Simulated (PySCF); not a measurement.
Computed, not measured: PySCF, delta-SCF UKS SCAN, pcX-2 on the ionised atom, pcseg-1 elsewhere, spin-free X2C. Geometries: PBE0-D3(BJ)/def2-SVP; isolated species, one conformer each. Kα1 is taken as the energy difference of the 1s-hole and 2p3/2-hole states at the ground state's geometry. The 2p values aren't plain energy differences: one relaxed spin-free 2p hole is combined with a matrix within the shell (ground-state 2p orbital-energy differences and spin–orbit coupling). 2p3/2, the mean of its two sublevels, lies a third of the splitting below the shell's mean and 2p1/2 two thirds above it; the statistical areas are 2:1.

| site | Si 2p3/2 (eV) |
| --- | --- |
| silicon in `FC(F)=C(F)[SiH2][CH2][GeH3]` | 106.98 |
| silicon in `FB(F)[SiH2]C(F)=C(F)F` | 107.42 |
| silicon in `[AlH2-]([NH][SiH3])[S+](C)C` | 106.33 |

What are the Si 1s binding energies, and the Kα1 emission energies that follow?

```tsv
site	bonded to	1s (eV)	2p3/2 (eV)	Kα1 = 1s − 2p3/2 (eV)
silicon in `[AlH2-]([NH][SiH3])[S+](C)C`	N and 3 H	1846.22	106.33	1739.89
silicon in `FC(F)=C(F)[SiH2][CH2][GeH3]`	2 C and 2 H	1846.78	106.98	1739.80
silicon in `FB(F)[SiH2]C(F)=C(F)F`	C, 2 H and B	1847.14	107.42	1739.72
```

Ranges: 1s 0.92 eV, 2p3/2 1.09 eV, Kα1 0.17 eV. A straight-line fit of 1s on 2p3/2 has slope 0.85.

Time and hardware: 3 timed runs behind this (inputs of 11 to 18 atoms) needed 84 s to 2.1 min of wall time each, on one thread of Arm Neoverse N1 or Arm Neoverse V1. The hosts were shared with other jobs.
